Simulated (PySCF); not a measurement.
PySCF job for C5H5FO, SMILES O=C[C@]1(F)C=CC1, M06-2X/def2-TZVP. Geometry: r2SCAN-D4/def2-SVP. The structure was generated by enumeration; whether it is a known compound was not checked. One conformer was computed; it need not be the lowest.

```python
import numpy as np
from pyscf import gto, scf, dft, lo
from pyscf.data import radii
from pyscf.prop.polarizability import rks as pol

mol = gto.M(
    atom='''
    O    -1.31055704    0.02354204    1.69097215
    C    -1.34992617   -0.10679212    0.49577195
    C    -0.14203235    0.02341910   -0.42458092
    F    -0.62039925    0.25985825   -1.69831725
    C     0.87047813   -1.09213118   -0.26463835
    C     1.77734844   -0.27571639    0.30366606
    C     0.97151510    0.98747849    0.09341426
    H    -2.29605533   -0.35055296   -0.06184218
    H     0.80596296   -2.16671151   -0.45615529
    H     2.74171213   -0.45183557    0.79032436
    H     0.72058541    1.58759761    0.98332838
    H     1.33154554    1.63689470   -0.72037512
    ''',
    basis='def2-TZVP',
    charge=0,
    spin=0,
    max_memory=1600,
    verbose=4,
)
mf = dft.RKS(mol, xc='m06-2x').density_fit(auxbasis='def2-universal-jkfit')
mf.grids.level = 4
mf.conv_tol = 1e-10
mf.max_cycle = 100
mf.kernel()
mf.analyze()

# [left out here: the lines that compute and print the populations, bond orders and multipoles]
```

It prints:

```
[...]
MO #223 energy= 6.35427326367355   occ= 0
MO #224 energy= 6.35961889789094   occ= 0
MO #225 energy= 6.4469704205548    occ= 0
MO #226 energy= 6.77750428195235   occ= 0
MO #227 energy= 6.90109226664831   occ= 0
MO #228 energy= 6.92606406850102   occ= 0
MO #229 energy= 6.93413223455778   occ= 0
MO #230 energy= 7.02649513784448   occ= 0
MO #231 energy= 7.03346601208444   occ= 0
MO #232 energy= 7.06072102160126   occ= 0
MO #233 energy= 7.27652692003562   occ= 0
MO #234 energy= 7.3214319535869    occ= 0
MO #235 energy= 7.33364387119424   occ= 0
MO #236 energy= 8.42870809027207   occ= 0
MO #237 energy= 8.44335781446345   occ= 0
MO #238 energy= 8.80722475288043   occ= 0
MO #239 energy= 8.89876126411974   occ= 0
MO #240 energy= 9.00133071923467   occ= 0
MO #241 energy= 22.2128944124918   occ= 0
MO #242 energy= 22.5129628878204   occ= 0
MO #243 energy= 22.6791751845748   occ= 0
MO #244 energy= 22.7465925481081   occ= 0
MO #245 energy= 22.8373523382182   occ= 0
MO #246 energy= 43.9598439038779   occ= 0
MO #247 energy= 57.5250388338091   occ= 0
 ** Mulliken pop on meta-lowdin orthogonal AOs  **
 ** Mulliken pop  **
pop of  0 O 1s            1.99998
pop of  0 O 2s            1.67921
pop of  0 O 3s            0.00890
pop of  0 O 4s            0.00044
pop of  0 O 5s            0.00006
pop of  0 O 2px           1.83646
pop of  0 O 2py           1.32706
pop of  0 O 2pz           1.49990
pop of  0 O 3px           0.00738
pop of  0 O 3py           0.00086
pop of  0 O 3pz           0.00193
pop of  0 O 4px           0.00040
pop of  0 O 4py           0.00016
pop of  0 O 4pz           0.00006
pop of  0 O 3dxy          0.00005
pop of  0 O 3dyz          0.00384
pop of  0 O 3dz^2         0.00928
pop of  0 O 3dxz          0.00247
pop of  0 O 3dx2-y2       0.00006
pop of  0 O 4dxy          0.00001
pop of  0 O 4dyz          0.00007
pop of  0 O 4dz^2         0.00051
pop of  0 O 4dxz          0.00010
pop of  0 O 4dx2-y2       0.00001
pop of  0 O 4f-3          0.00001
pop of  0 O 4f-2          0.00001
pop of  0 O 4f-1          0.00019
pop of  0 O 4f+0          0.00079
pop of  0 O 4f+1          0.00017
pop of  0 O 4f+2          0.00001
pop of  0 O 4f+3          0.00001
pop of  1 C 1s            1.99995
pop of  1 C 2s            0.99315
pop of  1 C 3s            0.00820
pop of  1 C 4s            0.00088
pop of  1 C 5s            0.00022
pop of  1 C 2px           1.03946
pop of  1 C 2py           0.73894
pop of  1 C 2pz           0.89455
pop of  1 C 3px           0.00564
pop of  1 C 3py           0.00197
pop of  1 C 3pz           0.01610
pop of  1 C 4px           0.00056
pop of  1 C 4py           0.00025
pop of  1 C 4pz           0.00106
pop of  1 C 3dxy          0.00079
pop of  1 C 3dyz          0.00327
pop of  1 C 3dz^2         0.00212
pop of  1 C 3dxz          0.00603
pop of  1 C 3dx2-y2       0.00124
pop of  1 C 4dxy          0.00010
pop of  1 C 4dyz          0.00020
pop of  1 C 4dz^2         0.00054
pop of  1 C 4dxz          0.00050
pop of  1 C 4dx2-y2       0.00021
pop of  1 C 4f-3          0.00016
pop of  1 C 4f-2          0.00014
pop of  1 C 4f-1          0.00040
pop of  1 C 4f+0          0.00134
pop of  1 C 4f+1          0.00058
pop of  1 C 4f+2          0.00055
pop of  1 C 4f+3          0.00020
pop of  2 C 1s            1.99995
pop of  2 C 2s            0.96652
pop of  2 C 3s            0.00456
pop of  2 C 4s            0.00066
pop of  2 C 5s            0.00011
pop of  2 C 2px           0.96163
pop of  2 C 2py           1.02946
pop of  2 C 2pz           0.73137
pop of  2 C 3px           0.00468
pop of  2 C 3py           0.00334
pop of  2 C 3pz           0.00720
pop of  2 C 4px           0.00035
pop of  2 C 4py           0.00013
pop of  2 C 4pz           0.00067
pop of  2 C 3dxy          0.00121
pop of  2 C 3dyz          0.00317
pop of  2 C 3dz^2         0.00283
pop of  2 C 3dxz          0.00385
pop of  2 C 3dx2-y2       0.00116
pop of  2 C 4dxy          0.00031
pop of  2 C 4dyz          0.00010
pop of  2 C 4dz^2         0.00070
pop of  2 C 4dxz          0.00031
pop of  2 C 4dx2-y2       0.00032
pop of  2 C 4f-3          0.00013
pop of  2 C 4f-2          0.00023
pop of  2 C 4f-1          0.00019
pop of  2 C 4f+0          0.00058
pop of  2 C 4f+1          0.00050
pop of  2 C 4f+2          0.00036
pop of  2 C 4f+3          0.00034
pop of  3 F 1s            1.99999
pop of  3 F 2s            1.84625
pop of  3 F 3s            0.00431
pop of  3 F 4s            0.00049
pop of  3 F 5s            0.00002
pop of  3 F 2px           1.91040
pop of  3 F 2py           1.94563
pop of  3 F 2pz           1.60224
pop of  3 F 3px           0.00372
pop of  3 F 3py           0.00297
pop of  3 F 3pz           0.00134
pop of  3 F 4px           0.00031
pop of  3 F 4py           0.00032
pop of  3 F 4pz           0.00031
pop of  3 F 3dxy          0.00018
pop of  3 F 3dyz          0.00123
pop of  3 F 3dz^2         0.00270
pop of  3 F 3dxz          0.00175
pop of  3 F 3dx2-y2       0.00019
pop of  3 F 4dxy          0.00002
pop of  3 F 4dyz          0.00011
pop of  3 F 4dz^2         0.00024
pop of  3 F 4dxz          0.00016
pop of  3 F 4dx2-y2       0.00002
pop of  3 F 4f-3          0.00000
pop of  3 F 4f-2          0.00002
pop of  3 F 4f-1          0.00006
pop of  3 F 4f+0          0.00010
pop of  3 F 4f+1          0.00010
pop of  3 F 4f+2          0.00002
pop of  3 F 4f+3          0.00000
pop of  4 C 1s            1.99995
pop of  4 C 2s            1.01467
pop of  4 C 3s            0.00322
pop of  4 C 4s            0.00063
pop of  4 C 5s            0.00009
pop of  4 C 2px           1.00463
pop of  4 C 2py           1.06579
pop of  4 C 2pz           1.03453
pop of  4 C 3px           0.00482
pop of  4 C 3py           0.00311
pop of  4 C 3pz           0.00464
pop of  4 C 4px           0.00052
pop of  4 C 4py           0.00071
pop of  4 C 4pz           0.00046
pop of  4 C 3dxy          0.00160
pop of  4 C 3dyz          0.00144
pop of  4 C 3dz^2         0.00196
pop of  4 C 3dxz          0.00085
pop of  4 C 3dx2-y2       0.00093
pop of  4 C 4dxy          0.00019
pop of  4 C 4dyz          0.00014
pop of  4 C 4dz^2         0.00013
pop of  4 C 4dxz          0.00029
pop of  4 C 4dx2-y2       0.00043
pop of  4 C 4f-3          0.00064
pop of  4 C 4f-2          0.00034
pop of  4 C 4f-1          0.00062
pop of  4 C 4f+0          0.00044
pop of  4 C 4f+1          0.00013
pop of  4 C 4f+2          0.00031
pop of  4 C 4f+3          0.00010
pop of  5 C 1s            1.99995
pop of  5 C 2s            1.01463
pop of  5 C 3s            0.00326
pop of  5 C 4s            0.00050
pop of  5 C 5s            0.00009
pop of  5 C 2px           1.04285
pop of  5 C 2py           1.02266
pop of  5 C 2pz           0.97390
pop of  5 C 3px           0.00336
pop of  5 C 3py           0.00440
pop of  5 C 3pz           0.00363
pop of  5 C 4px           0.00070
pop of  5 C 4py           0.00032
pop of  5 C 4pz           0.00054
pop of  5 C 3dxy          0.00156
pop of  5 C 3dyz          0.00074
pop of  5 C 3dz^2         0.00181
pop of  5 C 3dxz          0.00195
pop of  5 C 3dx2-y2       0.00069
pop of  5 C 4dxy          0.00015
pop of  5 C 4dyz          0.00011
pop of  5 C 4dz^2         0.00015
pop of  5 C 4dxz          0.00015
pop of  5 C 4dx2-y2       0.00042
pop of  5 C 4f-3          0.00012
pop of  5 C 4f-2          0.00026
pop of  5 C 4f-1          0.00011
pop of  5 C 4f+0          0.00064
pop of  5 C 4f+1          0.00029
pop of  5 C 4f+2          0.00061
pop of  5 C 4f+3          0.00041
pop of  6 C 1s            1.99995
pop of  6 C 2s            1.02223
pop of  6 C 3s            0.00222
pop of  6 C 4s            0.00112
pop of  6 C 5s            0.00006
pop of  6 C 2px           1.01302
pop of  6 C 2py           1.02556
pop of  6 C 2pz           1.12638
pop of  6 C 3px           0.00288
pop of  6 C 3py           0.00378
pop of  6 C 3pz           0.00268
pop of  6 C 4px           0.00040
pop of  6 C 4py           0.00036
pop of  6 C 4pz           0.00066
pop of  6 C 3dxy          0.00137
pop of  6 C 3dyz          0.00148
pop of  6 C 3dz^2         0.00159
pop of  6 C 3dxz          0.00093
pop of  6 C 3dx2-y2       0.00078
pop of  6 C 4dxy          0.00019
pop of  6 C 4dyz          0.00037
pop of  6 C 4dz^2         0.00023
pop of  6 C 4dxz          0.00036
pop of  6 C 4dx2-y2       0.00017
pop of  6 C 4f-3          0.00013
pop of  6 C 4f-2          0.00052
pop of  6 C 4f-1          0.00076
pop of  6 C 4f+0          0.00007
pop of  6 C 4f+1          0.00007
pop of  6 C 4f+2          0.00025
pop of  6 C 4f+3          0.00016
pop of  7 H 1s            0.90325
pop of  7 H 2s            0.00655
pop of  7 H 3s            0.00326
pop of  7 H 2px           0.00115
pop of  7 H 2py           0.00006
pop of  7 H 2pz           0.00037
pop of  8 H 1s            0.86253
pop of  8 H 2s            0.00540
pop of  8 H 3s            0.00295
pop of  8 H 2px           0.00004
pop of  8 H 2py           0.00083
pop of  8 H 2pz           0.00008
pop of  9 H 1s            0.86278
pop of  9 H 2s            0.00556
pop of  9 H 3s            0.00291
pop of  9 H 2px           0.00067
pop of  9 H 2py           0.00007
pop of  9 H 2pz           0.00022
pop of  10 H 1s           0.86841
pop of  10 H 2s           0.00468
pop of  10 H 3s           0.00268
pop of  10 H 2px          0.00009
pop of  10 H 2py          0.00027
pop of  10 H 2pz          0.00053
pop of  11 H 1s           0.86469
pop of  11 H 2s           0.00465
pop of  11 H 3s           0.00262
pop of  11 H 2px          0.00016
pop of  11 H 2py          0.00034
pop of  11 H 2pz          0.00041
 [note: PySCF takes these on meta-Lowdin orbitals]
 ** Mulliken atomic charges  **
charge of    0O =     -0.38039
charge of    1C =      0.28073
charge of    2C =      0.27309
charge of    3F =     -0.32520
charge of    4C =     -0.14831
charge of    5C =     -0.08096
charge of    6C =     -0.21073
charge of    7H =      0.08536
charge of    8H =      0.12816
charge of    9H =      0.12778
charge of   10H =      0.12334
charge of   11H =      0.12713
Dipole moment(X, Y, Z, Debye):  1.43447, -0.41855, -0.63727
Mulliken charges [-0.2649  0.0605  0.3435 -0.231  -0.2175 -0.0991 -0.3204  0.1132  0.1548
  0.1519  0.1581  0.1509] spin [0. 0. 0. 0. 0. 0. 0. 0. 0. 0. 0. 0.]
lowdin charges [ 0.1335 -0.2395 -0.336   0.1262 -0.095  -0.0973 -0.1706  0.1245  0.1353
  0.1326  0.1409  0.1454] spin [0. 0. 0. 0. 0. 0. 0. 0. 0. 0. 0. 0.]
meta_lowdin charges [-0.3804  0.2807  0.2731 -0.3252 -0.1483 -0.081  -0.2107  0.0854  0.1282
  0.1278  0.1233  0.1271] spin [0. 0. 0. 0. 0. 0. 0. 0. 0. 0. 0. 0.]
IAO charges [-0.3861  0.2666  0.2681 -0.3314 -0.1745 -0.1078 -0.2683  0.1105  0.1571
  0.157   0.1522  0.1565] spin [0. 0. 0. 0. 0. 0. 0. 0. 0. 0. 0. 0.]
bond order O1-C2: Mayer 2.089, Wiberg (Lowdin) 2.781
bond order O1-C3: Mayer -0.032, Wiberg (Lowdin) 0.172
bond order C2-C3: Mayer 0.915, Wiberg (Lowdin) 1.119
bond order C2-F4: Mayer -0.000, Wiberg (Lowdin) 0.114
bond order C3-F4: Mayer 0.980, Wiberg (Lowdin) 1.602
bond order C2-C5: Mayer 0.005, Wiberg (Lowdin) 0.138
bond order C3-C5: Mayer 1.021, Wiberg (Lowdin) 1.101
bond order C3-C6: Mayer 0.021, Wiberg (Lowdin) 0.414
bond order C5-C6: Mayer 1.847, Wiberg (Lowdin) 1.955
bond order C2-C7: Mayer 0.019, Wiberg (Lowdin) 0.123
bond order C3-C7: Mayer 0.955, Wiberg (Lowdin) 1.042
bond order C5-C7: Mayer 0.007, Wiberg (Lowdin) 0.378
bond order C6-C7: Mayer 1.018, Wiberg (Lowdin) 1.182
bond order C2-H8: Mayer 0.953, Wiberg (Lowdin) 0.861
bond order C5-H9: Mayer 0.932, Wiberg (Lowdin) 0.869
bond order C6-H10: Mayer 0.936, Wiberg (Lowdin) 0.874
bond order C7-H11: Mayer 0.942, Wiberg (Lowdin) 0.861
bond order C7-H12: Mayer 0.940, Wiberg (Lowdin) 0.851
dipole / D [ 1.4345 -0.4185 -0.6373] traceless quadrupole (Buckingham) / D A [[  5.4897   1.1721   4.7626]
 [  1.1721   5.8868   1.2306]
 [  4.7626   1.2306 -11.3765]]
ESP charges [-0.3941  0.2464  0.4947 -0.311  -0.3395 -0.062  -0.3038  0.0624  0.1899
  0.1492  0.1288  0.1389]
Isotropic polarizability 56.7645079014
Polarizability anisotropy 10.1111703331
```

The run converged.

Cost: around 9 core-minutes (rough).
